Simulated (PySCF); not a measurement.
Run record for ethyl acrylate (`C=CC(=O)OCC`): PBE0/def2-SVPD, grid level 3, start guess sap, full TDDFT, 25 singlets.

Method: TDDFT PBE0/def2-SVPD, vertical, gas phase, core orbitals frozen in the response (PySCF 2.14.0, density-fitted response routines). Geometry: GFN2-xTB. The command runs a driver script over a list of jobs; the input below is this job's line of settings and its coordinates in Å.

Command:
```bash
OMP_NUM_THREADS=1 python probes_run.py task.json out
```

Input:
```
{"job": {"kind": "uv", "xc": "PBE0", "basis": "def2-SVPD", "nstates": 25, "ntriplets": 2, "tda": false, "scf": {"guess": "sap"}, "grid": 3}, "charge": 0, "multiplicity": 1}
C      3.244995     0.263243    -0.023375
C      1.977317     0.610678    -0.186739
C      0.876946    -0.318654     0.151647
O      1.009796    -1.435277     0.588434
O     -0.311474     0.246712    -0.092883
C     -1.465201    -0.543665     0.191222
C     -2.697365     0.271797    -0.152030
H      4.060037     0.924366    -0.263353
H      3.490905    -0.712891     0.362433
H      1.671430     1.572784    -0.568588
H     -1.416499    -1.465775    -0.399443
H     -1.450857    -0.821613     1.251438
H     -3.590597    -0.308607     0.058948
H     -2.717348     1.184159     0.437884
H     -2.686498     0.540732    -1.204851
```

Q: Predict the output.

A: 
```
final grid: 177224 points
cycle   1  E = -337.4449544419  dE =  5.459e+00  |g| = 4.815e+00  |ddm| = 4.261e+02
cycle   2  E = -309.9209631301  dE =  2.752e+01  |g| = 9.663e+00  |ddm| = 4.264e+02
cycle   3  E = -344.1120548291  dE = -3.419e+01  |g| = 2.071e+00  |ddm| = 1.499e+01
cycle   4  E = -344.7280440459  dE = -6.160e-01  |g| = 1.348e+00  |ddm| = 4.762e+00
cycle   5  E = -345.1319294852  dE = -4.039e-01  |g| = 3.075e-01  |ddm| = 2.547e+00
cycle   6  E = -345.1524097890  dE = -2.048e-02  |g| = 1.289e-01  |ddm| = 5.599e-01
cycle   7  E = -345.1560171248  dE = -3.607e-03  |g| = 3.534e-02  |ddm| = 2.202e-01
cycle   8  E = -345.1562662069  dE = -2.491e-04  |g| = 1.586e-02  |ddm| = 5.586e-02
cycle   9  E = -345.1563148103  dE = -4.860e-05  |g| = 3.067e-03  |ddm| = 2.464e-02
cycle  10  E = -345.1563164109  dE = -1.601e-06  |g| = 1.359e-03  |ddm| = 5.709e-03
cycle  11  E = -345.1563168428  dE = -4.319e-07  |g| = 3.712e-04  |ddm| = 2.133e-03
cycle  12  E = -345.1563168642  dE = -2.137e-08  |g| = 1.415e-04  |ddm| = 5.557e-04
cycle  13  E = -345.1563168692  dE = -4.984e-09  |g| = 3.440e-05  |ddm| = 2.779e-04
cycle  14  E = -345.1563168695  dE = -2.766e-10  |g| = 1.065e-05  |ddm| = 9.060e-05
converged SCF energy = -345.1563168695

Static polarisability (au): isotropic 69.814, principal 49.594 63.718 96.131

Singlet excitations
state   eV       nm        f      main configurations
  1   4.8638    254.9   0.00008   H->L 0.97
  2   6.4397    192.5   0.12722   H-1->L 0.66, H-2->L 0.31
  3   6.5172    190.2   0.34309   H-2->L 0.67, H-1->L 0.30
  4   7.2344    171.4   0.00075   H-3->L 0.81, H-5->L 0.17
  5   7.6924    161.2   0.00007   H-5->L 0.73, H-3->L 0.15
  6   7.7686    159.6   0.03189   H->L+1 0.91
  7   8.0144    154.7   0.03223   H-1->L+1 0.66, H-1->L+2 0.33
  8   8.1342    152.4   0.01257   H-4->L 0.95
  9   8.2418    150.4   0.00007   H->L+5 0.83
 10   8.3105    149.2   0.00601   H-2->L+1 0.95
 11   8.4118    147.4   0.00669   H->L+2 0.92
 12   8.4674    146.4   0.01227   H-1->L+2 0.56, H-1->L+1 0.29
 13   8.5652    144.8   0.00005   H-6->L 0.47, H-7->L 0.33, H-9->L 0.08
 14   8.7113    142.3   0.01689   H->L+3 0.93
 15   8.7956    141.0   0.00055   H-1->L+3 0.65, H-1->L+4 0.19, H-1->L+7 0.09
 16   8.9828    138.0   0.00185   H->L+4 0.90
 17   9.0794    136.6   0.00465   H-2->L+2 0.88
 18   9.1334    135.7   0.00021   H->L+6 0.39, H-7->L 0.30, H-6->L 0.18
 19   9.1379    135.7   0.00173   H->L+6 0.51, H-7->L 0.25, H-6->L 0.15
 20   9.1425    135.6   0.00135   H-1->L+4 0.73, H-1->L+3 0.10
 21   9.2598    133.9   0.00180   H->L+7 0.64, H-1->L+5 0.25
 22   9.3208    133.0   0.10162   H-1->L+5 0.55, H->L+7 0.27, H-8->L 0.09
 23   9.3632    132.4   0.04404   H-2->L+3 0.96
 24   9.5065    130.4   0.00002   H-9->L 0.77, H-6->L 0.14
 25   9.5462    129.9   0.07188   H-2->L+5 0.63, H-3->L+1 0.19

Triplet excitations (Tamm-Dancoff, eV): 3.8667 4.4678
```

H and L stand for HOMO and LUMO; the number after each pair is its weight.

Q: Give the mean polarisability as a volume in Å³, and the ratio of the largest to the smallest principal value.

A: 69.814 au × 0.148185 = 10.35 Å³; 96.131/49.594 = 1.94.

Q: Give S1 in cm⁻¹ and kJ/mol.

A: 4.8638 eV × 8065.54 = 39229 cm⁻¹; × 96.485 = 469.3 kJ/mol.

In short: SCF converged in 14 cycles with 210 basis and 725 fitting functions; HOMO -8.09 eV, LUMO -1.39 eV; lowest singlet 4.86 eV; lowest triplet 3.87 eV (Tamm–Dancoff); mean polarisability 69.8 au.

Q: Estimate the wall time. Hardware: an Arm Neoverse V1 with one thread, no GPU, shared host with 32 logical CPUs at a one-minute load of 16. And the peak memory of the process?

A: About 65 s, with 0.89 GiB resident at the peak, the Python interpreter and its libraries included.

The values belong to the conformer `[CH2:1]=[CH:2][C:3](=[O:4])[O:5][CH2:6][CH3:7]`: C1–C2–C3–O4 0°, C2–C3–O5–C6 180°, C3–O5–C6–C7 180°.
